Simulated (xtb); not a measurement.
AgF, charge -1, doublet, geometry from GFN2-xTB (such geometries of metal compounds can be far from the true shape) (the multiplicity is a formal guess).

xtb was given this input:
```
$ xtb mol.xyz --gfn 2 --chrg -1 --uhf 1 --etemp 1000 --json

# file mol.xyz
2

Ag    -0.00000000    -0.00000000    -0.38161718
F      0.00000000     0.00000000     1.99288972
```

Task: What does this run give for the total energy (a free energy at this electronic temperature), partial charges in atom order?

Result: 
| Quantity | Result |
|---|---|
| total energy (a free energy at this electronic temperature) | -8.7873 Eh |
| partial charges in atom order | Ag1 -0.37, F2 -0.63 |
